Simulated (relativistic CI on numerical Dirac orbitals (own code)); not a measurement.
# Energy levels of Nb27+

Calculated at this level of theory: Dirac-Coulomb-Breit CI, KLI orbitals optimised for each configuration, model QED, unscaled Slater integrals (own radial code, finite nucleus).

Configurations in the expansion (outside the closed core [Ne]): 3s2 3p2, 3s 3p3, 3s2 3p 3d, 3p4, 3s 3p2 3d, 3p3 3d, 3s 3p 3d2, 3s2 3d 4p, 3p3 4s, 3s 3p 3d 4s, 3p3 4p, 3s2 3p 4s, 3s2 3p 4p, 3s2 3p 4d, 3p2 3d 4p, 3s 3p2 4s, 3s2 3p 4f, 3s 3p2 4p, 3s 3p2 4d, 3s 3p2 4f, 3s2 3p 5s, 3s2 3p 5p, 3s2 4s 4p, 3s2 3p 5d, 3s2 3p 5f, 3s2 3p 5g, 3s 3p 4s2, 3s 3p2 5s, 3s2 3d2, 3s 3d3, 3p2 3d2, 3p 3d3, 3p 3d2 4s, 3p 3d2 4p, 3p 3d2 4d, 3s2 3d 4s, 3s 3d2 4s, 3s 3p 3d 4p, 3s 3d2 4p, 3s 3d 4s 4p, 3s 3d 4p2, 3s 3d 4p 4d, 3p2 3d 4s, 3p 3d 4s2, 3p 3d 4s 4p, 3p 3d 4s 4d, 3s2 4s2, 3s 3d 4s2, 3s2 4p2, 3s 3p 4s 4p, 3s 4s2 4p, 3s 4s 4p2, 3s 4s 4p 4d. Double excitations out of closed p, d and f shells are left out; levels of such configurations are missing from the list, as are those of other unlisted configurations, and high levels can miss mixing partners. These lack a partner that the ground configuration has and come out too high: 3s 3p2 4d, 3s 3p2 4f, 3s 3p2 5s, 3s2 3p 4f, 3s2 3p 5s.

The lowest level is 3s2 3p2 3P_0, with 79 % of that term; Hund's rules for 3s2 3p2 give 3P with J = 0, in agreement.

```
No.  Configuration  Term  J  E (cm⁻¹)   %  Landé g  Lifetime (s)
  1        3s2 3p2    3P  0         0  79                       
  2        3s2 3p2    3P  1    140823  98    1.498      2.47e-05
  3        3s2 3p2    3P  2    175459  49    1.248      2.94e-03
  4        3s2 3p2    1D  2    343001  49    1.246      9.75e-06
  5        3s2 3p2    1S  0    426802  78               4.16e-06
  6         3s 3p3   5S°  2    651609  73    1.844      6.21e-10
  7         3s 3p3   3D°  1    774311  59    0.786      5.62e-11
  8         3s 3p3   3D°  2    811212  57    1.352      1.75e-10
  9         3s 3p3   3D°  3    859632  87    1.328      2.15e-10
 10      3s2 3p 3d   1D°  2    926229  29    1.024      1.23e-10
 11         3s 3p3   3P°  0    936672  89               4.77e-11
 12         3s 3p3   3P°  1    954372  62    1.303      3.20e-11
 13      3s2 3p 3d   3F°  2   1010704  59    0.930      5.48e-11
 14         3s 3p3   3S°  1   1061840  50    1.532      5.48e-12
 15      3s2 3p 3d   3F°  3   1066427  85    1.097      6.56e-11
 16         3s 3p3   3P°  2   1073022  35    1.192      4.60e-11
 17      3s2 3p 3d   3D°  1   1132254  42    0.853      5.38e-12
 18      3s2 3p 3d   3P°  2   1135239  52    1.301      7.96e-12
 19      3s2 3p 3d   3F°  4   1189783  98    1.247      2.59e-05
 20         3s 3p3   1P°  1   1226572  32    1.235      5.64e-12
 21      3s2 3p 3d   3D°  2   1255007  42    1.060      4.70e-12
 22      3s2 3p 3d   3P°  0   1263420  88               6.62e-12
 23      3s2 3p 3d   3D°  3   1265909  65    1.256      5.97e-12
 24      3s2 3p 3d   3P°  1   1293098  49    1.300      6.48e-12
 25      3s2 3p 3d   3P°  2   1313194  34    1.274      6.66e-12
 26      3s2 3p 3d   1F°  3   1365111  79    1.057      6.25e-12
 27      3s2 3p 3d   1P°  1   1414552  68    0.971      6.36e-12
 28      3s 3p2 3d    3P  2   1481686  26    1.309      7.77e-11
 29      3s 3p2 3d    5F  1   1482614  77    0.209      3.03e-10
 30      3s 3p2 3d    5F  2   1515505  51    1.168      5.49e-11
 31      3s 3p2 3d    5F  3   1544421  54    1.348      1.10e-10
 32      3s 3p2 3d    5D  0   1582307  29               4.22e-11
 33      3s 3p2 3d    5D  1   1597391  52    1.338      2.21e-10
 34      3s 3p2 3d    5D  2   1609340  39    1.176      1.03e-10
 35      3s 3p2 3d    5D  0   1618517  64               3.70e-11
 36      3s 3p2 3d    5F  3   1619146  33    1.292      8.45e-11
 37      3s 3p2 3d    5F  4   1619929  79    1.363      2.55e-09
 38      3s 3p2 3d    3F  2   1650901  48    0.900      5.28e-11
 39            3p4    3P  1   1651828  36    1.481      3.48e-11
 40      3s 3p2 3d    5D  4   1653315  47    1.362      8.40e-10
 41            3p4    1D  2   1662534  21    1.167      4.33e-11
 42      3s 3p2 3d    5F  5   1677230  84    1.366      8.01e-10
 43      3s 3p2 3d    3F  3   1700566  43    1.346      1.53e-11
 44      3s 3p2 3d    5D  3   1735551  36    1.427      1.47e-11
 45      3s 3p2 3d    5P  2   1738399  49    1.556      8.47e-12
```

Energies count from the lowest computed level; ° marks odd parity; lifetimes are radiative, by E1, M1, E2, M2, E3 decay to levels of this space only.

The mean weight of the leading LS term, summed over parents, in these 45 levels is 57 %, and that of the leading jj configuration (from the same eigenvectors) 65 %.

At this charge energies of transitions that change n are usually good to better than 1 %, and those within a shell (Δn = 0) to a few per cent.

LS names give the leading component of a level, which can be under half, so a name can repeat, a term be missing and a line seem to break the LS rules.

Run time: the run behind this took 4.8 s on one thread of Intel Xeon Platinum 8375C (Ice Lake). The host was shared with other jobs.
